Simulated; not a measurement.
Cost against result

Saddle point of CH5F2Si (charge -1), closed shell ([CH₅F₂Si ([F][CH2][SiH3][F])]⁻ → [CH₅F₂Si ([F][CH2][SiH3][F])]⁻; bonds formed: F1–Si3, C2–F4; bonds broken: F1–C2, Si3–F4), PBE0-D4/def2-TZVPD structure:

F1  (-1.679, -1.748, 1.384)
C2  (-0.795, -0.230, 0.020)
Si3  (0.809, 0.588, -0.397)
F4  (0.781, -0.688, 0.958)
H5  (-1.200, -1.088, -0.502)
H6  (-1.539, 0.183, 0.689)
H7  (0.394, 1.547, -1.539)
H8  (1.375, 1.615, 0.533)
H9  (1.854, -0.178, -1.146)
(Å)

Barriers are electronic and count from the start structure reached by relaxing down the imaginary mode.

Computed with an electronic-structure code (basis: as named in each row); correlated methods freeze the cores. B3LYP uses VWN-RPA correlation. Extrapolation: Hartree–Fock as exp(−7.88 √X), correlation as X^−2.97.

Times are rough, for one single point on 4 threads of a shared host (Arm Neoverse V1).

The estimate by CCSD(T) at an estimated basis limit (MP2 extrapolated from triple and quadruple zeta, plus CCSD(T) − MP2 in triple zeta) is 72.20 kcal/mol.

```tsv
method	basis	time (s)	barrier (kcal/mol)	method less estimate
HF	STO-3G	under 1	177.73	105.53
PBE-D4	STO-3G	under 1	92.64	20.45
SPW92	def2-SVP	under 1	75.51	3.32
B3LYP-D4	6-31G	under 1	63.99	-8.20
PBE-D4	def2-SVP	under 1	69.91	-2.29
PBE0-D4	def2-SVP	under 1	80.82	8.63
SPW92	def2-TZVPPD	1	65.71	-6.49
PBE-D4	def2-TZVPPD	2	60.20	-12.00
BLYP-D4	def2-TZVPPD	2	55.98	-16.21
PBE0-D4	def2-TZVPPD	2	70.55	-1.64
CCSD(T)	def2-SVP	2	85.89	13.70
B3LYP-D4	def2-TZVPPD	2	64.83	-7.36
BHLYP-D4	def2-TZVPPD	2	73.53	1.33
wB97M-V	def2-SVP	3	82.67	10.47
CAM-B3LYP-D4	def2-TZVPPD	3	68.81	-3.38
r2SCAN-D4	def2-TZVPPD	4	65.00	-7.19
r2SCAN0-D4	def2-TZVPPD	4	72.91	0.71
B2PLYP	def2-TZVPPD	5	66.96	-5.23
PBE-QIDH	def2-TZVPPD	6	75.29	3.10
RPA on PBE	def2-TZVPPD	6	66.13	-6.07
wB97X-V	def2-TZVPPD	7	70.53	-1.67
B97M-V	def2-TZVPPD	8	67.20	-5.00
wB97M-V	def2-TZVPPD	8	69.63	-2.56
MP2	def2-QZVPPD	15	74.27	2.07
CCSD(T)	def2-TZVPPD	140	71.90	-0.29
```

All methods are single points on the PBE0-D4 structures.

No T1 diagnostic of these runs exceeds 0.028.

Labels in which every atom is bracketed show which atoms are joined, not bond orders.
